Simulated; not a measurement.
Calculated with an electronic-structure code (gas phase, PBE0-D4/def2-TZVP geometries, no zero-point term in ΔE). CBS: MP2 limit from def2 TZ/QZ plus the TZ coupled-cluster correction, frozen cores. Functionals use def2-TZVPP. B3LYP here is the variant with VWN-RPA as its local correlation; programs differ in this. For Ti outer-core shells are correlated without core-valence functions, which leaves a few kJ/mol of doubt a bond. Scalar relativity is left out up to krypton. One conformer a species, not always the lowest.

Consider the substitution at a C–C bond: `C[CH](Cl)[ZnH]` + `[OH][Ti]([F])([SH])[Cl]` → `C[O][Ti]([F])([SH])[Cl]` + `Cl[CH2][ZnH]`.

```
                  species  B3LYP-D4 energy (Eh)
         `C[CH](Cl)[ZnH]`           -2318.92223
`[OH][Ti]([F])([SH])[Cl]`           -1884.55020
`C[O][Ti]([F])([SH])[Cl]`           -1923.87371
           `Cl[CH2][ZnH]`           -2279.58816
```

(1) Work out ΔE.

Largest T1 diagnostic among the species: 0.025, so the coupled-cluster value is less sure than usual.

Answers

(1) ΔE = (-1923.87371) + (-2279.58816) − (-2318.92223) − (-1884.55020) = 0.01056 Eh = +0.29 eV. CCSD(T)/CBS gives +0.35 eV.

In def2-TZVPP, CCSD(T) changes the Hartree–Fock value by +0.10 eV (the triples alone add −0.01 eV) and MP2 changes it by +0.13 eV.

Wall-clock times of runs on species here (6 to 10 atoms): PBE0-D4/def2-TZVPP single point (4 runs), 2.5 to 7.5 s each on 2 to 4 threads, plus one NVIDIA H100 GPU for one of the runs; PBE0-D4/def2-TZVP vibrational analysis, 59 s on 2 threads. They ran on various AMD EPYC and Arm Neoverse processors. The hosts and some GPUs were shared, and the program was a development build.
